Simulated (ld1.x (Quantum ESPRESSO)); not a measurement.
Which change was made? (Ra, TM)

| Property | Result |
| --- | --- |
| Element | radium |
| Generator | ld1.x (Quantum ESPRESSO) 7.5 |
| Type | norm-conserving Troullier–Martins (Kleinman–Bylander form) |
| Functional | LDA (PZ) |
| Relativity | scalar-relativistic |
| Frozen core | [Rn] |
| Valence charge | 2 |
| Reference configuration | 6d0 7s1.75 7p0.25 |
| Partial waves | 7p (bound): rc 3.50 bohr; 6d (bound, empty): rc 4.20 bohr; 7s (bound): rc 2.90 bohr |
| Local potential | the s channel |
| Core correction | a·sin(br)/r model core inside 2.95 bohr |

Cutoffs, loose and tight: the cutoffs (Ry, on a coarse ladder) from which the occupation-weighted sum of valence levels, in a spherical-Bessel basis at the reference potential, stays within 10 and 1 mRy of its value at 400 Ry. They do not see the model core or the augmentation charge, which bear on the density cutoff. Test errors are all-electron minus pseudo excitation energies from the reference, over the configurations 6d0 7s2 7p0; 6d0 7s1 7p0; 6d0 7s1.5 7p0; 6d0 7s1 7p1; 6d0 7s0 7p1; 6d0 7s0 7p2; 6d0.5 7s1.5 7p0 (two spin-polarised tests are not counted in the largest error); variants that change the core or the reference have their own tests. The largest error is taken over the tests solved by every variant that gives reliable tests at all, those not shown here included: 6d0 7s0 7p1; 6d0 7s1 7p0; 6d0 7s1.5 7p0.

The base gives: outcome: generated; cutoff, loose: 12 Ry; cutoff, tight: 25 Ry; bound ghosts: p; largest test error (meV): -33.

**Question.** After one change the result is: outcome: generated; cutoff, loose: 12 Ry; cutoff, tight: 25 Ry; bound ghosts: p; largest test error (meV): -44. Which change was it?
A. reference 6d0 7s2 7p0
B. functional revPBE
C. local potential the d channel

**Answer.** B. The others give: local potential the d channel → outcome: generated; cutoff, loose: 8 Ry; cutoff, tight: 25 Ry; bound ghosts: p, s; largest test error (meV): +188 | reference 6d0 7s2 7p0 → outcome: generated; cutoff, loose: 8 Ry; cutoff, tight: 25 Ry; bound ghosts: p; largest test error (meV): -41.

Run times: 4 timed runs behind this took 1.8 to 2.8 s of wall time each, on one thread (processor not recorded).
